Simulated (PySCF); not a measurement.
## Substituent chemical shifts

Parent skeleton `[Cl:1][CH:2]1[CH:3]=[CH:4][SiH2:5]1`; one hydrogen on atom 3 is replaced by X. Hydrogens on one atom are averaged.

Computational details: geometry from GFN2-xTB, NMR shieldings at PBE0/pcSseg-1/GIAO, in PySCF 2.14.0 with density-fitted response routines (relativity neglected, one conformer, in vacuum).

Scale: HCl for ³⁵Cl (949.78 ppm); ¹³C (186.93 ppm) and ²⁹Si (349.16 ppm) and ¹H (31.72 ppm) against TMS (reference shieldings calculated alike).

Problem. Order these by the shift of C2, most shielded first.
A. X = F
B. X = CN
C. X = CH2Cl

Solution. C (50.5 ppm), A (53.6 ppm), B (55.3 ppm).

Problem. Order these by the shift of H(Si5), most shielded first.
A. X = OCOCH3
B. X = CN
C. X = F

Solution. C (4.58 ppm), A (4.74 ppm), B (5.00 ppm).

Problem. Order these by the shift of Cl1, most shielded first.
A. X = ethynyl
B. X = OCOCH3
C. X = allyl
D. X = CN
E. X = CH2Cl
F. X = F

Solution. C (111.3 ppm), E (117.4 ppm), B (124.4 ppm), F (126.7 ppm), A (135.7 ppm), D (147.1 ppm).

Cost: 6 timed runs behind this (PBE0/pcSseg-1 NMR shielding; inputs of 10 to 17 atoms) needed 15 to 41 s of wall time each (median 29 s), on one thread of various Arm Neoverse and Intel Xeon processors. The hosts were shared with other jobs, which can slow a run.
